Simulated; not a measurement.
`[CH3][Zn][F]` + H₂ → `[F][ZnH]` + CH₄ at 700 K and 1 bar (hydrogenolysis of a Zn–C bond).

Gas-phase electronic energies from the program, PBE0-D4/def2-TZVP geometries. CCSD(T)/CBS is the MP2 limit (def2-TZVPP, def2-QZVPP) plus CCSD(T) − MP2 in def2-TZVPP, frozen cores. This one scheme is used for every species. Scalar relativity is left out up to krypton.

```
       species  CCSD(T)/CBS energy (Eh)  H − E (kJ/mol)  S (J/(mol·K))
`[CH3][Zn][F]`              -1918.06698           145.8          346.6
            H₂                 -1.17544            46.8          155.3
    `[F][ZnH]`              -1878.79355            52.0          275.4
           CH₄                -40.46206           145.9          224.0
```

H − E and S are ideal-gas, rigid-rotor, harmonic terms from PBE0-D4/def2-TZVP. The MP2-based limit puts H₂ 0.8 mEh under its directly extrapolated value; such offsets cancel only in part. 1 Eh = 2625.50 kJ/mol, R = 8.31446 J/(mol·K).

Question: By hand: ΔE, ΔH, ΔS and ΔG.

Answer: ΔE = (-1878.79355) + (-40.46206) − (-1918.06698) − (-1.17544) = -0.01319 Eh = -34.6 kJ/mol. Δ(H − E) = 52.0 + 145.9 − 145.8 − 46.8 = 5.3, so ΔH = -29.3 kJ/mol. ΔS = 275.4 + 224.0 − 346.6 − 155.3 = -2.5 J/(mol·K). ΔG = -29.3 − 700 × (-2.5)/1000 = -27.6 kJ/mol.

Question: By hand: the equilibrium constant, and the temperature at which ΔG would vanish if ΔH and ΔS stayed fixed.

Answer: log₁₀ K = −ΔG/(RT ln 10) = 2.1. ΔG = 0 at ΔH/ΔS = 11720 K, far beyond where these terms or the molecules hold.

The number of gas molecules stays the same, so ΔS is small and ΔH decides. A doubt of 5 kJ/mol in ΔE shifts log₁₀ K by 0.4 here. These are equilibria of isolated gas molecules and say nothing of rates. Largest T1 diagnostic: 0.018 (customary marks: 0.02 for closed shells, 0.045 for open ones).

Wall-clock times of runs on species here (2 to 6 atoms): CCSD(T)/def2-TZVPP single point (2 runs), 0.1 to 0.55 s each on 2 threads; PBE0-D4/def2-TZVPP single point (4 runs), 0.05 to 0.81 s each on 2 to 4 threads; CCSD(T)/def2-QZVPP single point (2 runs), 0.15 to 4.8 s each on 2 threads; PBE0-D4/def2-TZVP relaxation (4 runs), 0.15 to 5.5 s each on 2 to 4 threads; PBE0-D4/def2-TZVP vibrational analysis (4 runs), 0.15 to 15 s each on 2 to 4 threads. They ran on AMD EPYC 7R13 or Intel Xeon 6975P-C (where recorded). Some hosts were shared with other jobs. The program was a development build.
